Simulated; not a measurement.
Reactions of C₂H₈OSeSi (`CO[SiH](C)[SeH]`).

Calculated with an electronic-structure code (gas phase, PBE0-D4/def2-TZVP geometries, no zero-point term in ΔE). CCSD(T)/CBS adds triple-zeta CCSD(T) − MP2 to the extrapolated MP2 energy (def2 sets, frozen cores). This one scheme is used for every species. Functionals use def2-TZVPP. Triplets are unrestricted, without spin–orbit coupling. For Ga, Se outer-core shells are correlated without core-valence functions, which leaves a few kJ/mol of doubt a bond. Scalar relativity is left out up to krypton. One conformer a species, not always the lowest. Close contacts that the SMILES don't draw, and that count in the energies: Ga···O 2.20 Å in `O[Si](O)(O)[O][GaH2]`.

| reaction | PBE-D4 (kcal/mol) |
| --- | --- |
| `CO[SiH](C)[SeH]` + NH₃ → `C[SiH](N)[SeH]` + CH₃OH | 11.7 |
| `CO[SiH](C)[SeH]` + H₂ → `CO[SiH2][SeH]` + CH₄ | -1.3 |
| `CO[SiH](C)[SeH]` + H₂S → `CO[SiH](C)S` + H₂Se | 0.6 |
| `CO[SiH](C)[SeH]` → `[CH2]` (triplet) + `CO[SiH2][SeH]` | 120.0 |
| `CO[SiH](C)[SeH]` + `O[Si](O)(O)[O][GaH2]` → `CO[SiH](C)O[Si](O)(O)O` + `[GaH2][SeH]` | -17.6 |
| `CO[SiH](C)[SeH]` + `C1OCS1` → `[SeH]C1OCS1` + `CO[SiH2]C` | 24.7 |
| `CO[SiH](C)[SeH]` + orthosilicic acid → `CO[SiH](C)O[Si](O)(O)O` + H₂Se | -10.6 |
| `CO[SiH](C)[SeH]` + PH₃ → `P[SeH]` + `CO[SiH2]C` | 14.4 |
| `CO[SiH](C)[SeH]` + `C[CH2][Al]([OH])[SH]` → `C[CH2][Al]([SH])[O]C` + `CO[SiH2][SeH]` | 27.6 |
| `CO[SiH](C)[SeH]` + `N=C(O)[SiH3]` → `CO[SiH](C)O` + `N=C([SiH3])[SeH]` | -2.5 |

Task: Give the CCSD(T)/CBS values in the same order. (Best estimate.)

Result: the program gave: 12.5, -1.9, 1.2, 118.4, -18.8, 26.4, -13.6, 15.4, 28.7, -5.6 kcal/mol.

Largest T1 diagnostic: 0.014, for `N=C(O)[SiH3]`.

Wall-clock times of runs on species here (2 to 19 atoms): PBE-D4/def2-TZVPP single point (25 runs), 0.1 to 15 s each on 2 to 6 threads, plus one NVIDIA H100 GPU for 7 of the runs; PBE0-D4/def2-TZVP vibrational analysis (17 runs), 0.15 s to 4.1 min each on 2 to 4 threads, plus one NVIDIA H100 GPU for 2 of the runs. They ran on various AMD EPYC, Arm Neoverse and Intel Xeon processors (where recorded). Some hosts and some GPUs were shared with other jobs. The program was a development build.
